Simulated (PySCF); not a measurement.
PySCF input file for C₂H₄BFO₂, SMILES FB(C(=O)C)O, r2SCAN/def2-TZVP. Geometry: B3LYP-D3(BJ)/def2-SVP. This is a generated structure with no PubChem entry under its InChIKey; it may be hypothetical. One conformer was computed; it need not be the lowest.

```python
import numpy as np
from pyscf import gto, scf, dft, lo
from pyscf.data import radii
from pyscf.prop.polarizability import rks as pol

mol = gto.M(
    atom='''
    C    -0.82253007    1.82827165   -0.00000000
    C     0.23536681    0.75807941    0.00000000
    O     1.43146748    1.01552508    0.00000000
    B    -0.14145106   -0.81577608   -0.00000000
    O     0.87394755   -1.68537423    0.00000000
    F    -1.39996261   -1.23837545   -0.00000000
    H    -1.47527932    1.70548353    0.88142168
    H    -1.47527932    1.70548353   -0.88142168
    H    -0.36763280    2.82831646    0.00000000
    H     1.70476962   -1.17433721    0.00000000
    ''',
    basis='def2-TZVP',
    charge=0,
    spin=0,
    symmetry=True,
    max_memory=1600,
    verbose=4,
)
mf = dft.RKS(mol, xc='r2scan').density_fit(auxbasis='def2-universal-jkfit')
mf.grids.level = 4
mf.conv_tol = 1e-10
mf.max_cycle = 100
mf.kernel()
mf.analyze()

# [left out here: the lines that compute and print the populations, bond orders and multipoles]
```

Output:

```
PySCF version 2.14.0

[INPUT] verbose = 4
[INPUT] num. atoms = 10
[INPUT] num. electrons = 46
[INPUT] charge = 0
[INPUT] spin (= nelec alpha-beta = 2S) = 0
[INPUT] symmetry True subgroup None
[INPUT] Mole.unit = angstrom
[INPUT] Symbol           X                Y                Z      unit          X                Y                Z       unit  Magmom
[INPUT]  1 C     -0.822530070000   1.828271650000   0.000000000000 AA   -1.554356561519   3.454932699807   0.000000000000 Bohr   0.0
[INPUT]  2 C      0.235366810000   0.758079410000   0.000000000000 AA    0.444778809713   1.432562465572   0.000000000000 Bohr   0.0
[INPUT]  3 O      1.431467480000   1.015525080000   0.000000000000 AA    2.705081493421   1.919064273827   0.000000000000 Bohr   0.0
[INPUT]  4 B     -0.141451060000  -0.815776080000   0.000000000000 AA   -0.267303763429  -1.541593370171   0.000000000000 Bohr   0.0
[INPUT]  5 O      0.873947550000  -1.685374230000   0.000000000000 AA    1.651521516735  -3.184895712100   0.000000000000 Bohr   0.0
[INPUT]  6 F     -1.399962610000  -1.238375450000   0.000000000000 AA   -2.645545917531  -2.340190439885   0.000000000000 Bohr   0.0
[INPUT]  7 H     -1.475279320000   1.705483530000   0.881421680000 AA   -2.787873872035   3.222896781656   1.665645575454 Bohr   0.0
[INPUT]  8 H     -1.475279320000   1.705483530000  -0.881421680000 AA   -2.787873872035   3.222896781656  -1.665645575454 Bohr   0.0
[INPUT]  9 H     -0.367632800000   2.828316460000   0.000000000000 AA   -0.694725306407   5.344743502999   0.000000000000 Bohr   0.0
[INPUT] 10 H      1.704769620000  -1.174337210000   0.000000000000 AA    3.221547687279  -2.219175704786   0.000000000000 Bohr   0.0

nuclear repulsion = 217.886783818958
point group symmetry = Cs
symmetry origin: [2.87567018e-09 8.21620144e-10 0.00000000e+00]
symmetry axis x: [1.00000000e+00 9.72445611e-10 2.30286831e-18]
symmetry axis y: [ 9.72445611e-10 -1.00000000e+00 -3.27610672e-19]
symmetry axis z: [ 1.58659309e-18 -3.27610672e-19  1.00000000e+00]
num. orbitals of irrep A' = 142
num. orbitals of irrep A" = 68
number of shells = 82
number of NR pGTOs = 308
number of NR cGTOs = 210
basis = def2-TZVP
ecp = {}


[settings echo left out]
init E= -354.363350131115
HOMO (A') = -0.322462578774676  LUMO (A") = -0.160136146335706  gap/eV = 4.41713
cycle= 1 E= -353.632500572066  delta_E= 0.731  |g|=  1.1  |ddm|=  2.5
HOMO (A') = -0.083182550536101  LUMO (A") = -0.0253276569972856  gap/eV = 1.57431
cycle= 2 E= -352.737338105424  delta_E= 0.895  |g|= 2.38  |ddm|= 3.27
HOMO (A') = -0.225404129089505  LUMO (A") = -0.089306004161622  gap/eV = 3.70342
cycle= 3 E= -353.806195326832  delta_E= -1.07  |g|= 0.434  |ddm|= 2.79
HOMO (A') = -0.223269218587767  LUMO (A") = -0.102177059344317  gap/eV = 3.29509
cycle= 4 E= -353.843072599679  delta_E= -0.0369  |g|= 0.139  |ddm|= 0.323
HOMO (A') = -0.237318148858733  LUMO (A") = -0.11284504057551  gap/eV = 3.38709
cycle= 5 E= -353.845723869698  delta_E= -0.00265  |g|= 0.0584  |ddm|= 0.133
HOMO (A') = -0.230180856709342  LUMO (A") = -0.107455018309671  gap/eV = 3.33954
cycle= 6 E= -353.84640290407  delta_E= -0.000679  |g|= 0.0166  |ddm|= 0.0528
HOMO (A') = -0.230278123513862  LUMO (A") = -0.107046082171344  gap/eV = 3.35331
cycle= 7 E= -353.846448491516  delta_E= -4.56e-05  |g|= 0.00522  |ddm|= 0.0104
HOMO (A') = -0.230728497964325  LUMO (A") = -0.107370139057802  gap/eV = 3.35675
cycle= 8 E= -353.846453063655  delta_E= -4.57e-06  |g|= 0.00129  |ddm|= 0.00444
HOMO (A') = -0.23071758538757  LUMO (A") = -0.107373274166413  gap/eV = 3.35637
cycle= 9 E= -353.846453400687  delta_E= -3.37e-07  |g|= 0.000262  |ddm|= 0.00114
HOMO (A') = -0.230721944774142  LUMO (A") = -0.107368888446742  gap/eV = 3.35661
cycle= 10 E= -353.846453415836  delta_E= -1.51e-08  |g|= 6.43e-05  |ddm|= 0.000257
HOMO (A') = -0.230730489344104  LUMO (A") = -0.107376891361372  gap/eV = 3.35662
cycle= 11 E= -353.846453416593  delta_E= -7.58e-10  |g|= 3.53e-05  |ddm|= 8.74e-05
HOMO (A') = -0.230726823651551  LUMO (A") = -0.10737351777813  gap/eV = 3.35661
cycle= 12 E= -353.846453416868  delta_E= -2.75e-10  |g|= 2.1e-06  |ddm|= 3.36e-05
HOMO (A') = -0.230726544732832  LUMO (A") = -0.107373311883922  gap/eV = 3.35661
cycle= 13 E= -353.84645341687  delta_E= -1.59e-12  |g|= 1.49e-06  |ddm|= 3.09e-06
HOMO (A') = -0.230726694315308  LUMO (A") = -0.107373497503914  gap/eV = 3.35661
Extra cycle  E= -353.846453416866  delta_E= 3.64e-12  |g|= 2.21e-06  |ddm|= 2.55e-06
converged SCF energy = -353.846453416866
**** SCF Summaries ****
Total Energy =                        -353.846453416866325
Nuclear Repulsion Energy =             217.886783818958065
One-electron Energy =                 -917.551600009709205
Two-electron Energy =                  345.818362773884758
Two-electron Coulomb Energy =          389.776365320046750
DFT Exchange-Correlation Energy =      -43.958002546161978
HOMO-LUMO gap [eV] =                     3.356611455235880
Wave-function symmetry = A'
occupancy for each irrep:     A'   A"
[...]
pop of  1 C 2px           0.88461
pop of  1 C 2py           1.09747
pop of  1 C 2pz           0.71468
pop of  1 C 3px           0.01053
pop of  1 C 3py           0.00480
pop of  1 C 3pz           0.00161
pop of  1 C 4px           0.00127
pop of  1 C 4py           0.00047
pop of  1 C 4pz           0.00024
pop of  1 C 3dxy          0.00435
pop of  1 C 3dyz          0.00007
pop of  1 C 3dz^2         0.00145
pop of  1 C 3dxz          0.00272
pop of  1 C 3dx2-y2       0.00216
pop of  1 C 4dxy          0.00067
pop of  1 C 4dyz          0.00017
pop of  1 C 4dz^2         0.00012
pop of  1 C 4dxz          0.00020
pop of  1 C 4dx2-y2       0.00084
pop of  1 C 4f-3          0.00071
pop of  1 C 4f-2          0.00002
pop of  1 C 4f-1          0.00042
pop of  1 C 4f+0          0.00044
pop of  1 C 4f+1          0.00069
pop of  1 C 4f+2          0.00006
pop of  1 C 4f+3          0.00079
pop of  2 O 1s            1.99995
pop of  2 O 2s            1.69850
pop of  2 O 3s            0.00817
pop of  2 O 4s            0.00029
pop of  2 O 5s            0.00007
pop of  2 O 2px           1.49738
pop of  2 O 2py           1.85279
pop of  2 O 2pz           1.31934
pop of  2 O 3px           0.00215
pop of  2 O 3py           0.00710
pop of  2 O 3pz           0.00079
pop of  2 O 4px           0.00007
pop of  2 O 4py           0.00042
pop of  2 O 4pz           0.00010
pop of  2 O 3dxy          0.00258
pop of  2 O 3dyz          0.00024
pop of  2 O 3dz^2         0.00209
pop of  2 O 3dxz          0.00263
pop of  2 O 3dx2-y2       0.00539
pop of  2 O 4dxy          0.00013
pop of  2 O 4dyz          0.00002
pop of  2 O 4dz^2         0.00017
pop of  2 O 4dxz          0.00005
pop of  2 O 4dx2-y2       0.00032
pop of  2 O 4f-3          0.00022
pop of  2 O 4f-2          0.00002
pop of  2 O 4f-1          0.00001
pop of  2 O 4f+0          0.00004
pop of  2 O 4f+1          0.00020
pop of  2 O 4f+2          0.00008
pop of  2 O 4f+3          0.00034
pop of  3 B 1s            1.99968
pop of  3 B 2s            0.69636
pop of  3 B 3s            0.00879
pop of  3 B 4s            0.00041
pop of  3 B 5s            0.00116
pop of  3 B 2px           0.54149
pop of  3 B 2py           0.74202
pop of  3 B 2pz           0.44310
pop of  3 B 3px           0.01751
pop of  3 B 3py           0.01616
pop of  3 B 3pz           0.00352
pop of  3 B 4px           0.00275
pop of  3 B 4py           0.00152
pop of  3 B 4pz           0.00008
pop of  3 B 3dxy          0.00285
pop of  3 B 3dyz          0.00048
pop of  3 B 3dz^2         0.00104
pop of  3 B 3dxz          0.00611
pop of  3 B 3dx2-y2       0.00376
pop of  3 B 4dxy          0.00165
pop of  3 B 4dyz          0.00038
pop of  3 B 4dz^2         0.00034
pop of  3 B 4dxz          0.00026
pop of  3 B 4dx2-y2       0.00134
pop of  3 B 4f-3          0.00096
pop of  3 B 4f-2          0.00007
pop of  3 B 4f-1          0.00042
pop of  3 B 4f+0          0.00065
pop of  3 B 4f+1          0.00096
pop of  3 B 4f+2          0.00014
pop of  3 B 4f+3          0.00044
pop of  4 O 1s            1.99995
pop of  4 O 2s            1.57759
pop of  4 O 3s            0.00304
pop of  4 O 4s            0.00108
pop of  4 O 5s            0.00004
pop of  4 O 2px           1.41848
pop of  4 O 2py           1.74137
pop of  4 O 2pz           1.71550
pop of  4 O 3px           0.00616
pop of  4 O 3py           0.00294
pop of  4 O 3pz           0.00093
pop of  4 O 4px           0.00056
pop of  4 O 4py           0.00091
pop of  4 O 4pz           0.00043
pop of  4 O 3dxy          0.00524
pop of  4 O 3dyz          0.00260
pop of  4 O 3dz^2         0.00337
pop of  4 O 3dxz          0.00005
pop of  4 O 3dx2-y2       0.00139
pop of  4 O 4dxy          0.00031
pop of  4 O 4dyz          0.00019
pop of  4 O 4dz^2         0.00040
pop of  4 O 4dxz          0.00000
pop of  4 O 4dx2-y2       0.00013
pop of  4 O 4f-3          0.00055
pop of  4 O 4f-2          0.00001
pop of  4 O 4f-1          0.00022
pop of  4 O 4f+0          0.00014
pop of  4 O 4f+1          0.00024
pop of  4 O 4f+2          0.00002
pop of  4 O 4f+3          0.00005
pop of  5 F 1s            1.99996
pop of  5 F 2s            1.77248
pop of  5 F 3s            0.00272
pop of  5 F 4s            0.00078
pop of  5 F 5s            0.00003
pop of  5 F 2px           1.75628
pop of  5 F 2py           1.90551
pop of  5 F 2pz           1.84042
pop of  5 F 3px           0.00067
pop of  5 F 3py           0.00329
pop of  5 F 3pz           0.00102
pop of  5 F 4px           0.00066
pop of  5 F 4py           0.00029
pop of  5 F 4pz           0.00032
pop of  5 F 3dxy          0.00213
pop of  5 F 3dyz          0.00022
pop of  5 F 3dz^2         0.00121
pop of  5 F 3dxz          0.00142
pop of  5 F 3dx2-y2       0.00301
pop of  5 F 4dxy          0.00030
pop of  5 F 4dyz          0.00003
pop of  5 F 4dz^2         0.00020
pop of  5 F 4dxz          0.00015
pop of  5 F 4dx2-y2       0.00045
pop of  5 F 4f-3          0.00014
pop of  5 F 4f-2          0.00002
pop of  5 F 4f-1          0.00001
pop of  5 F 4f+0          0.00002
pop of  5 F 4f+1          0.00008
pop of  5 F 4f+2          0.00003
pop of  5 F 4f+3          0.00011
pop of  6 H 1s            0.84816
pop of  6 H 2s            0.00439
pop of  6 H 3s            0.00231
pop of  6 H 2px           0.00037
pop of  6 H 2py           0.00007
pop of  6 H 2pz           0.00044
pop of  7 H 1s            0.84816
pop of  7 H 2s            0.00439
pop of  7 H 3s            0.00231
pop of  7 H 2px           0.00037
pop of  7 H 2py           0.00007
pop of  7 H 2pz           0.00044
pop of  8 H 1s            0.85553
pop of  8 H 2s            0.00567
pop of  8 H 3s            0.00254
pop of  8 H 2px           0.00015
pop of  8 H 2py           0.00056
pop of  8 H 2pz           0.00003
pop of  9 H 1s            0.60798
pop of  9 H 2s            0.00848
pop of  9 H 3s            0.00618
pop of  9 H 2px           0.00087
pop of  9 H 2py           0.00119
pop of  9 H 2pz           0.00136
 [note: PySCF takes these on meta-Lowdin orbitals]
 ** Mulliken atomic charges  **
charge of    0C =     -0.38782
charge of    1C =      0.26576
charge of    2O =     -0.40165
charge of    3B =      0.50360
charge of    4O =     -0.48389
charge of    5F =     -0.29396
charge of    6H =      0.14425
charge of    7H =      0.14425
charge of    8H =      0.13552
charge of    9H =      0.37394
Dipole moment(X, Y, Z, Debye): -0.86662,  1.26547,  0.00000
Mulliken charges [-0.2988  0.1668 -0.3418  0.3905 -0.3794 -0.2706  0.1287  0.1287  0.1267
  0.3491] spin [0. 0. 0. 0. 0. 0. 0. 0. 0. 0.]
lowdin charges [-0.2559 -0.2781  0.1415 -0.839   0.2369  0.3356  0.1463  0.1463  0.1316
  0.2347] spin [0. 0. 0. 0. 0. 0. 0. 0. 0. 0.]
meta_lowdin charges [-0.3878  0.2658 -0.4017  0.5036 -0.4839 -0.294   0.1443  0.1443  0.1355
  0.3739] spin [0. 0. 0. 0. 0. 0. 0. 0. 0. 0.]
IAO charges [-0.4764  0.2351 -0.399   0.5848 -0.5293 -0.3193  0.173   0.173   0.167
  0.3911] spin [0. 0. 0. 0. 0. 0. 0. 0. 0. 0.]
bond order C1-C2: Mayer 0.943, Wiberg (Lowdin) 1.290
bond order C1-O3: Mayer -0.018, Wiberg (Lowdin) 0.187
bond order C2-O3: Mayer 1.895, Wiberg (Lowdin) 2.566
bond order C1-B4: Mayer -0.013, Wiberg (Lowdin) 0.163
bond order C2-B4: Mayer 0.959, Wiberg (Lowdin) 1.028
bond order O3-B4: Mayer 0.053, Wiberg (Lowdin) 0.268
bond order C2-O5: Mayer 0.002, Wiberg (Lowdin) 0.123
bond order B4-O5: Mayer 1.414, Wiberg (Lowdin) 2.082
bond order B4-F6: Mayer 1.153, Wiberg (Lowdin) 2.069
bond order C1-H7: Mayer 0.938, Wiberg (Lowdin) 0.870
bond order C1-H8: Mayer 0.938, Wiberg (Lowdin) 0.870
bond order C1-H9: Mayer 0.963, Wiberg (Lowdin) 0.895
bond order B4-H10: Mayer 0.023, Wiberg (Lowdin) 0.161
bond order O5-H10: Mayer 0.830, Wiberg (Lowdin) 0.890
dipole / D [-0.8666  1.2655 -0.    ] traceless quadrupole (Buckingham) / D A [[-0.9539 -7.367  -0.    ]
 [-7.367  -3.3092  0.    ]
 [-0.      0.      4.2631]]
ESP charges [-0.5788  0.4874 -0.4775  0.4697 -0.5303 -0.2464  0.1587  0.1587  0.1865
  0.3721]
Isotropic polarizability 43.4871051809
Polarizability anisotropy 17.7402012195
 [note: both in bohr^3; PySCF takes this anisotropy from the diagonal elements only (50.69, 48.01, 31.76) and leaves out xy = -3.19, so it lies below the rotation-invariant anisotropy]
```

The run converged.
